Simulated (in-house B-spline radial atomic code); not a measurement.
Response of Og⁶⁺ as one setting changes: the share of exact exchange in a PBE hybrid. A dash marks a strongly mixed or unbound state. Computed with a B-spline radial code for spherical atoms: linear response of the closed shell [Rn] 5f14 6d10 7s2 with the functional's adiabatic kernel; scalar-relativistic (spin-free one-electron X2C), finite nucleus, no spin-orbit coupling, no double excitations, S, P, D and F terms only; shells from n = 5 respond. Only terms of natural parity with L up to 3 were computed.

The configuration is carried over from the isoelectronic series.

Spin-orbit coupling is strong here, so these LS terms don't match observed levels.

| share of exact exchange in a PBE hybrid | lowest 1P (eV) | lowest 3P, Tamm-Dancoff (eV) | minus highest occupied level (eV) | α (bohr³) |
| --- | --- | --- | --- | --- |
| 0 | 7s → 7p 27.528 | 7s → 7p 25.016 | 87.48 | 4.776 |
| 0.1 | ? | ? | ? | ? |
| 0.2 | 7s → 7p 27.572 | 7s → 7p 24.953 | 88.71 | 4.797 |
| 0.3 | 7s → 7p 27.589 | 7s → 7p 24.919 | 89.32 | 4.808 |
| 0.4 | 7s → 7p 27.604 | 7s → 7p 24.884 | 89.93 | 4.819 |
| 0.5 | 7s → 7p 27.615 | 7s → 7p 24.847 | 90.54 | 4.831 |
| 0.6 | 7s → 7p 27.623 | 7s → 7p 24.809 | 91.15 | 4.843 |
| 0.7 | 7s → 7p 27.629 | 7s → 7p 24.769 | 91.76 | 4.856 |
| 0.8 | 7s → 7p 27.631 | 7s → 7p 24.728 | 92.37 | 4.869 |
| 0.9 | ? | ? | ? | ? |
| 1 | 7s → 7p 27.626 | 7s → 7p 24.642 | 93.58 | 4.897 |

**Question.** What belongs in the row for 0.9?

**Answer.** lowest 1P (eV): 7s → 7p 27.630; lowest 3P, Tamm-Dancoff (eV): 7s → 7p 24.686; minus highest occupied level (eV): 92.97; α (bohr³): 4.883.

**Question.** What belongs in the row for 0.1?

**Answer.** lowest 1P (eV): 7s → 7p 27.552; lowest 3P, Tamm-Dancoff (eV): 7s → 7p 24.985; minus highest occupied level (eV): 88.09; α (bohr³): 4.786.

Time and hardware: 11 timed runs behind this took 2.7 to 3.9 s of wall time each (median 3.6 s), on one thread of Intel Xeon Platinum 8559C (Emerald Rapids). The hosts were shared, so the times are rough.
